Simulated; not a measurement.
Harmonic frequencies (cm⁻¹) at PBE0-D4/def2-TZVP from the program: 104, 172, 242, 305, 404, 531, 586, 713, 786, 867, 909, 917, 937, 1124, 1221, 1516, 1584, 1760, 2180, 2244, 2955, 3055, 3606, 3699.

Each molecule was computed in one conformer, which needn't be the lowest.

Question: Which molecule is it?
A. `C=N[SiH2]N`
B. `NC1N[SiH2]1`
C. `N=C(N)[SiH3]`
D. `N[SiH]1CN1`

Answer: A.

Wall-clock times of runs on species here: PBE0-D4/def2-TZVP vibrational analysis (4 runs), 80 s to 4.4 min each. They ran on 2 threads of various Arm Neoverse and Intel Xeon processors. Shared hosts; development build.
